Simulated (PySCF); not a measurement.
**Electronic absorption of (OMe)1Al(OSiH2)2O**

(OMe)1Al(OSiH2)2O, CH7AlO4Si2.
Structure used (PBE0-D3(BJ)/def2-SVP), in Å, numbered top down from 1:
```xyz
15
CH7AlO4Si2 angstrom
Al     0.0593    0.4437    0.2418
O      0.2437    1.9061    0.9772
C      0.4148    3.1543    1.5311
O      0.5556    0.0952   -1.3551
Si     0.4032   -1.3279   -2.1877
O     -0.3337   -2.4380   -1.1891
Si    -0.9041   -2.4208    0.3750
O     -0.6613   -0.9070    1.0002
H      1.3493    3.2038    2.1170
H     -0.4174    3.4048    2.2124
H      0.4654    3.9370    0.7539
H      1.7478   -1.8395   -2.5685
H     -0.4488   -1.1239   -3.3906
H     -0.1485   -3.4268    1.1703
H     -2.3579   -2.7373    0.3562
```

Method: TDDFT CAM-B3LYP/def2-SVPD, vertical, gas phase, core orbitals frozen in the response in PySCF 2.14.0, density-fitted response routines.

**Question.** What does the calculation give for the low-lying excited states?

**Answer.** 

```json
{"state": "S1", "E (eV)": "6.65", "λ (nm)": "186.5", "ν̃ (cm⁻¹)": "53630", "f": "0.0033", "|μ| (D)": "0.36", "main configurations (H = HOMO, L = LUMO)": "H-1→L (90%)"}
{"state": "S2", "E (eV)": "6.67", "λ (nm)": "186.0", "ν̃ (cm⁻¹)": "53770", "f": "0.0024", "|μ| (D)": "0.31", "main configurations (H = HOMO, L = LUMO)": "H-2→L (46%), H→L (44%)"}
{"state": "S3", "E (eV)": "6.99", "λ (nm)": "177.5", "ν̃ (cm⁻¹)": "56340", "f": "0.0000", "|μ| (D)": "0.01", "main configurations (H = HOMO, L = LUMO)": "H-3→L (84%)"}
{"state": "S4", "E (eV)": "7.06", "λ (nm)": "175.6", "ν̃ (cm⁻¹)": "56940", "f": "0.0009", "|μ| (D)": "0.19", "main configurations (H = HOMO, L = LUMO)": "H-2→L (43%), H→L (43%)"}
{"state": "S5", "E (eV)": "7.58", "λ (nm)": "163.6", "ν̃ (cm⁻¹)": "61120", "f": "0.045", "|μ| (D)": "1.25", "main configurations (H = HOMO, L = LUMO)": "H-5→L (85%)"}
{"state": "S6", "E (eV)": "7.66", "λ (nm)": "161.8", "ν̃ (cm⁻¹)": "61810", "f": "0.0086", "|μ| (D)": "0.55", "main configurations (H = HOMO, L = LUMO)": "H→L+1 (67%), H→L+4 (14%)"}
{"state": "S7", "E (eV)": "7.83", "λ (nm)": "158.3", "ν̃ (cm⁻¹)": "63170", "f": "0.0015", "|μ| (D)": "0.22", "main configurations (H = HOMO, L = LUMO)": "H-1→L+3 (94%)"}
{"state": "S8", "E (eV)": "7.86", "λ (nm)": "157.8", "ν̃ (cm⁻¹)": "63370", "f": "0.030", "|μ| (D)": "1.00", "main configurations (H = HOMO, L = LUMO)": "H-4→L (85%)"}
{"state": "S9", "E (eV)": "8.12", "λ (nm)": "152.7", "ν̃ (cm⁻¹)": "65480", "f": "0.0000", "|μ| (D)": "0.03", "main configurations (H = HOMO, L = LUMO)": "H-3→L+1 (43%), H→L+6 (15%), H-3→L+4 (13%)"}
{"state": "S10", "E (eV)": "8.21", "λ (nm)": "151.0", "ν̃ (cm⁻¹)": "66220", "f": "0.018", "|μ| (D)": "0.76", "main configurations (H = HOMO, L = LUMO)": "H-6→L (50%), H-2→L+2 (27%)"}
{"state": "S11", "E (eV)": "8.23", "λ (nm)": "150.6", "ν̃ (cm⁻¹)": "66400", "f": "0.034", "|μ| (D)": "1.04", "main configurations (H = HOMO, L = LUMO)": "H-1→L+2 (92%)"}
{"state": "S12", "E (eV)": "8.25", "λ (nm)": "150.3", "ν̃ (cm⁻¹)": "66520", "f": "0.165", "|μ| (D)": "2.30", "main configurations (H = HOMO, L = LUMO)": "H-2→L+3 (50%), H→L+3 (31%)"}
{"state": "S13", "E (eV)": "8.39", "λ (nm)": "147.8", "ν̃ (cm⁻¹)": "67670", "f": "0.047", "|μ| (D)": "1.21", "main configurations (H = HOMO, L = LUMO)": "H-2→L+2 (47%), H-6→L (29%), H→L+2 (12%)"}
{"state": "S14", "E (eV)": "8.46", "λ (nm)": "146.6", "ν̃ (cm⁻¹)": "68210", "f": "0.0001", "|μ| (D)": "0.06", "main configurations (H = HOMO, L = LUMO)": "H→L+6 (35%), H-3→L+1 (21%), H-3→L+7 (9%)"}
{"state": "S15", "E (eV)": "8.50", "λ (nm)": "145.9", "ν̃ (cm⁻¹)": "68560", "f": "0.194", "|μ| (D)": "2.45", "main configurations (H = HOMO, L = LUMO)": "H→L+4 (58%), H→L+1 (13%), H-3→L+5 (11%)"}
```

Triplets (Tamm–Dancoff): T1 6.40 eV, H-1→L (86%); T2 6.42 eV, H-2→L (56%), H→L (30%); T3 6.76 eV, H-3→L (78%); T4 6.83 eV, H→L (49%), H-2→L (28%).

The lowest singlet comes at 186 nm (642 kJ/mol) in the vacuum ultraviolet; it is very weak; its leading configuration is HOMO-1→LUMO (90%). The strongest level in the table is S15 at 8.50 eV (146 nm, f = 0.194). It is the last of those listed, so stronger ones may follow. Löwdin shares by element: HOMO silicon 26%, oxygen 21% or more, hydrogen 9% or more (atoms not listed hold the other 44%); LUMO aluminium 58%, oxygen 20% or more (atoms not listed hold the other 22%). Of the 15 states listed, 7 reach f = 0.01 and 3 stay under 0.0005. The listed states span 1.85 eV, and the widest gap between neighbours is 0.52 eV (S4 to S5). Orbital energies (eV): HOMO-3 -10.18, HOMO-2 -10.12, HOMO-1 -9.98, HOMO -9.71, LUMO -0.13, LUMO+1 1.29, LUMO+2 1.32. Only the lowest 15 singlets were computed, as vertical energies without vibronic structure.

Hardware: one thread, Intel Xeon at 2.70 GHz (x86_64), shared host with 64 logical CPUs at a one-minute load of 61. Cost: 2.9 min of wall time (with the writing of density and orbital grids), 1.1 GiB resident at most.

One conformer stands for the species.
